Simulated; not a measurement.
Question: All-electron atom: Ra LIII in [Kr]. All-electron calculation, Dirac Kohn-Sham, PBE, spin-unpolarised, spherical densities, finite nucleus; Fermi nuclear charge, rms radius 5.7211 fm. Program: a radial shooting solver on a logarithmic mesh with Libxc functionals.

Spin-orbit splittings of the eigenvalues, e(l+1/2) - e(l-1/2), with zeta = 2 splitting/(2l+1) and mean radii in bohr:

shell  occ.  splitting (eV)  zeta (eV)  <r> j=l-1/2  <r> j=l+1/2
2p        6            3080       2053      0.04916      0.05881
3p        6           725.0      483.3       0.1458       0.1623
3d       10           152.2      60.88       0.1400       0.1449
4p        6               ?          ?       0.3063       0.3302

Estimate the 4p splitting.

Answer: 241.1 eV (zeta = 160.7 eV).

Run time: the calculation behind this took 0.11 s on one thread (processor not recorded).
